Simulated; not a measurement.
`C[Si](C)(C)Cl` + `C=C[Si](F)(F)Cl` → `C[Si](C)(Cl)/C=C\[Si](F)(F)Cl` + CH₄  (formal exchange of groups at the Si–C bond)

Gas-phase electronic energies from the program, PBE0-D4/def2-TZVP geometries. CCSD(T)/CBS adds triple-zeta CCSD(T) − MP2 to the extrapolated MP2 energy (def2 sets, frozen cores). This one scheme is used for every species. Each species was taken in one conformer, which may not be the lowest.

| species | CCSD(T)/CBS(def2) energy (Eh) |
| --- | --- |
| `C[Si](C)(C)Cl` | -868.53638 |
| `C=C[Si](F)(F)Cl` | -1026.53542 |
| `C[Si](C)(Cl)/C=C\[Si](F)(F)Cl` | -1854.60825 |
| CH₄ | -40.46206 |

Work out ΔE.

ΔE = (-1854.60825) + (-40.46206) − (-868.53638) − (-1026.53542) = 0.00149 Eh = +3.9 kJ/mol.

Largest T1 diagnostic among the species: 0.011.

In def2-TZVPP, CCSD(T) changes the Hartree–Fock value by −18.1 kJ/mol (the triples alone add −4.0 kJ/mol) and MP2 changes it by −19.8 kJ/mol. From r2SCAN to r2SCAN0 (25 % exact exchange), in def2-TZVPP and without D4, ΔE moves by +3.1 kJ/mol.

Wall-clock times of runs on species here: PBE0-D4/def2-TZVP vibrational analysis (3 runs), 1.7 s to 4.7 min each. They ran on 2 to 4 threads of Arm Neoverse V1 (where recorded). Some shared hosts; development build.
